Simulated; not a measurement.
Polarisabilities and homonuclear dispersion coefficients (atomic units). Method: scalar-relativistic Kohn-Sham, LDA (Slater exchange, Perdew-Wang correlation), spin-polarised, spherical densities, finite nucleus; open shells are filled with parallel spins first (spin-orbit coupling, left out, can overturn this in heavy ions); Fermi nuclear charge, rms radius of each element as measured or else 0.836 A^(1/3) + 0.57 fm; computed with a radial shooting solver on a logarithmic mesh with Libxc functionals. Response by self-consistent Sternheimer equations with the Hartree and adiabatic LDA kernel, the relativistic mass of each level held fixed and spin-orbit coupling left out. For heavy and open-shell atoms this level of theory can miss by tens of per cent. "Uncoupled" leaves out the induced potential. Quadrupole and octupole values are given only where no p, d or f shell is open.

Nb2+: configuration [Kr] 4d3; alpha1 (bohr^3) 11.77; alpha1, uncoupled 16.12; C6 61.37
Ne2+: configuration [He] 2s2 2p4; alpha1 (bohr^3) 0.8725; alpha1, uncoupled 1.085; C6 1.108
W+: configuration [Xe] 4f14 5d4 6s1; alpha1 (bohr^3) 33.44; alpha1, uncoupled 56.41; C6 285.1
Am: configuration [Rn] 5f7 7s2; alpha1 (bohr^3) 136.8; alpha1, uncoupled 265.5; recommended alpha1 131 +/- 25
Th: configuration [Rn] 6d2 7s2; alpha1 (bohr^3) 142.9; alpha1, uncoupled 197.5; C6 2565; recommended alpha1 217 +/- 54
Pr+: configuration [Xe] 4f3 6s1; alpha1 (bohr^3) 91.10; alpha1, uncoupled 654.3; C6 829.1
Tm+: configuration [Xe] 4f13 6s1; alpha1 (bohr^3) 56.15; alpha1, uncoupled 87.36; C6 431.9
Cu: configuration [Ar] 3d10 4s1; alpha1 (bohr^3) 39.11; alpha1, uncoupled 59.55; alpha2 (bohr^5) 391.8; alpha3 (bohr^7) 5788; C6 249.7; C8 11490; recommended alpha1 46.5 +/- 0.5

Recommended values: Schwerdtfeger and Nagle, table of static dipole polarisabilities (2023 update), measured or computed.

Cost: 8 timed runs behind this needed 0.76 to 9.6 s of wall time each (median 4.4 s), on one thread (processor not recorded).
